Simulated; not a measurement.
All-electron atom: the manganese ion Mn4+ in [Ar] 3d2.5 4f0.5 (fractional occupations, a model configuration).

All-electron calculation, Dirac Kohn-Sham, PBE, spin-unpolarised, spherical densities, finite nucleus; open shells fill j = l - 1/2 first; Fermi nuclear charge, rms radius 3.7057 fm. Program: a radial shooting solver on a logarithmic mesh with Libxc functionals.

Energy parts (eV):
total: -31388.736
kinetic: 31796.869
electron-nucleus: -73630.977
Hartree: 11805.848
exchange-correlation: -1360.477

Orbitals (lengths in bohr, moments of r in powers of bohr):
orbital  occ.  eigenvalue (eV)      <r>       <r^4>   <1/r>
1s1/2       2        -6495.254  0.06090  0.00006403   24.93
2s1/2       2        -812.3640   0.2792     0.01484   5.324
2p1/2       2        -705.4727   0.2451     0.01118   5.265
2p3/2       4        -695.0504   0.2480     0.01163   5.179
3s1/2       2        -149.3543   0.8272      0.9719   1.713
3p1/2       2        -118.2677   0.8566       1.223   1.603
3p3/2       4        -116.8750   0.8640       1.264   1.585
3d3/2     2.5         -67.2243   0.9377       2.336   1.343
3d5/2       0         -67.0551   0.9401       2.358   1.339
4s1/2       0         -45.2563    2.108       36.29  0.6392
4p1/2       0         -37.3702    2.331       55.44  0.5744
4p3/2       0         -37.1457    2.345       56.72  0.5702
4d3/2       0         -25.7891    2.912       139.5  0.4574
4d5/2       0         -25.7630    2.916       140.1  0.4568
4f5/2     0.5         -17.7446    3.592       318.4  0.3193
4f7/2       0         -17.7437    3.592       318.5  0.3193
5f5/2       0         -10.7668    6.343        3036  0.2060
5f7/2       0         -10.7662    6.344        3037  0.2060

The highest occupied level is 4f5/2 at -17.745 eV. The configuration is held as typed, so some empty levels lie below it. The density falls to 0.001 e/bohr^3 at r = 3.56 bohr. Summed over all electrons, <r^2> = 17.35 bohr^2, which gives a Langevin (diamagnetic) susceptibility term of -13.7 x 10^-6 cm^3/mol. The electron density at the nucleus is 1.317e+04 e/bohr^3.

The run behind this took 0.1 s (wall time) on one thread (processor not recorded).
